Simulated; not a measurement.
Q: Coulomb parameter of the 5f shell of the protactinium ion Pa3+ in the model configuration [Rn] 5f1 7s1, as a second difference U = [E(n + 1) + E(n - 1) - 2 E(n)] / (1)^2 with all orbitals relaxed. "Bare": the charge of the atom changes with n. "Screened": the 7s shell takes up the change at fixed total charge, which measures U(5f,5f) + U(7s,7s) - 2 U(5f,7s). Calculated with a radial shooting solver on a logarithmic mesh with Libxc functionals: scalar-relativistic Kohn-Sham, PBE, spin-unpolarised, spherical densities, point nucleus. Estimate both.

A: U(bare) = 13.645 eV, U(screened by 7s) = 3.607 eV, against the Slater integral F0(5f,5f) = 17.602 eV with frozen orbitals.

Run times: 5 timed runs behind this took 0.14 to 0.16 s of wall time each (median 0.15 s), on one thread (processor not recorded).
